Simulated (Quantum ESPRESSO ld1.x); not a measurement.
Question: The mean radii <r> (bohr) of the occupied orbitals of an atom or ion are listed with their occupations. Method: scalar-relativistic Kohn-Sham, revPBE, spin-unpolarised, spherical densities, point nucleus; computed with ld1.x of Quantum ESPRESSO 7.5.

| orbital | occ. | <r> |
|---|---|---|
| 1s | 2 | 0.01234 |
| 2s | 2 | 0.05090 |
| 2p | 4 | 0.04803 |

Name the element and its charge.

Answer: Z = 98, californium, charge +90: Cf90+ in [He] 2s2 2p4. The 1s radius gives Z: for a bare nucleus <r> = (2 gamma + 1)/(2Z) with gamma = sqrt(1 - (Z/c)^2), 0.01223 bohr for Z = 98, and screening makes it slightly larger (0.01234 here). The occupations add up to 8, and the charge is Z minus that.

Cost: the run behind this took 0.61 s on one thread of Intel Xeon at 2.6 GHz. The host was shared with other jobs.
